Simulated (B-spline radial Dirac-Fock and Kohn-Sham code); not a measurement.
## Kohn-Sham estimates against Dirac-Fock for the levels of Db³³⁺

System: dubnium as Db³³⁺ in the configuration [Xe] 4f14 5d4 (predicted ground configuration).

The density-functional columns are spherical, spin-unpolarised Dirac-Kohn-Sham results without Breit or QED terms: −ε is minus the orbital energy of the initial state and ΔSCF the difference of two total energies. The reference in the last column comes from multi-electron Dirac-Fock with separately optimised hole states, Breit and Lamb-shift corrections added in first order. All numbers are from a radial atomic solver, in eV; a selection of levels is shown. The Kohn-Sham columns are given as differences from the reference. For the 1s level of heavy atoms much of the gap between ΔSCF and the reference is the Breit and QED part, -1186.7 eV here; for other levels the error of the functional can be larger.

| level | LDA −ε − DF | LDA ΔSCF − DF | Dirac-Fock |
| --- | --- | --- | --- |
| K | +211.3 | +1204.8 | 161773.8 |
| L1 | -195.4 | +13.9 | 32934.5 |
| L2 | -88.1 | +188.1 | 31916.1 |
| L3 | -175.9 | +20.7 | 24440.1 |
| M1 | -148.7 | -74.7 | 9494.1 |
| M2 | -115.6 | -35.4 | 9026.6 |
| M3 | -122.9 | -55.9 | 7228.5 |
| M4 | -95.6 | -16.9 | 6518.5 |
| M5 | -100.7 | -26.0 | 6190.6 |
| N1 | -94.2 | -55.3 | 3359.9 |
| N2 | -80.3 | -40.9 | 3139.1 |
| N3 | -79.0 | -43.8 | 2629.0 |
| N4 | -61.4 | -25.4 | 2286.3 |
| N5 | -61.2 | -26.2 | 2197.8 |
| N6 | -38.9 | -1.5 | 1749.6 |
| N7 | -39.7 | -2.8 | 1724.6 |
| O1 | -32.8 | -9.9 | 1500.0 |
| O2 | -21.8 | +0.8 | 1396.6 |
| O3 | -23.1 | -2.8 | 1236.9 |
| O4,5 | -16.7 | +2.8 | 1072.3 |

Values without a named source are computed, but for edge energies of neutral atoms, which are taken from tables.
